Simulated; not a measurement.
Reactions of `CC[SiH](F)F`.

Calculated with an electronic-structure code (gas phase, PBE0-D4/def2-TZVP geometries, no zero-point term in ΔE). CCSD(T)/CBS adds triple-zeta CCSD(T) − MP2 to the extrapolated MP2 energy (def2 sets, frozen cores). This one scheme is used for every species. def2 core potentials past Kr. For As, Br, Sn outer-core shells are correlated without core-valence functions, which leaves a few kJ/mol of doubt a bond. Scalar relativity is left out up to krypton. Each species was taken in one conformer, which may not be the lowest. Close contacts that the SMILES don't draw, and that count in the energies: N···Si 2.35 Å in `Br[SiH]1C=NC1`; N···Si 2.33 Å in `F[SiH]1C=NC1`.

| reaction | MP2/CBS(def2) (kcal/mol) | CCSD(T)/CBS(def2) (kcal/mol) |
| --- | --- | --- |
| `CC[SiH](F)F` + `[CH3][Sn]([F])([F])[SH]` → `CC[SiH](C)F` + `[F][Sn]([F])([F])[SH]` | 28.7 | 27.7 |
| `CC[SiH](F)F` → `C[SiH2]C(F)F` | 105.6 | 101.0 |
| `CC[SiH](F)F` + `Br[SiH]1C=NC1` → `CC[SiH](F)Br` + `F[SiH]1C=NC1` | 3.4 | 3.4 |
| `CC[SiH](F)F` + `C=CC[O][AlH2]` → `F[SiH](F)C[O][AlH2]` + `C=CCC` | 5.4 | 5.3 |
| `CC[SiH](F)F` → `CC[Si]F` + H–F | 87.9 | 84.4 |
| `CC[SiH](F)F` → F₂ + `CC[SiH]` | 270.6 | 258.0 |
| `CC[SiH](F)F` + `N[SiH2][Si](N)(Cl)Cl` → `CC[SiH2]F` + `N[SiH](F)[Si](N)(Cl)Cl` | 1.2 | 1.3 |
| `CC[SiH](F)F` + `C#C[SiH3]` → `F[SiH](F)C#C[SiH3]` + `CC` | -9.3 | -8.7 |
| `CC[SiH](F)F` → `F[Si]F` + `CC` | 38.4 | 35.3 |
| `CC[SiH](F)F` + `[SiH3][AsH2]` → `CC[AsH][SiH3]` + `F[SiH2]F` | 7.8 | 9.0 |

Largest T1 diagnostic: 0.015, for `F[Si]F`.

Wall times of runs on species here (2 to 14 atoms): PBE0-D4/def2-TZVP relaxation (25 runs), 0.76 s to 3.1 min each on 2 to 4 threads, plus one NVIDIA H100 GPU for 4 of the runs; PBE0-D4/def2-TZVP vibrational analysis (18 runs), 1.2 s to 3.4 min each on 2 to 4 threads, plus one NVIDIA H100 GPU for one of the runs. They ran on various AMD EPYC, Arm Neoverse and Intel Xeon processors (where recorded). Some hosts and some GPUs were shared, and the program was a development build.
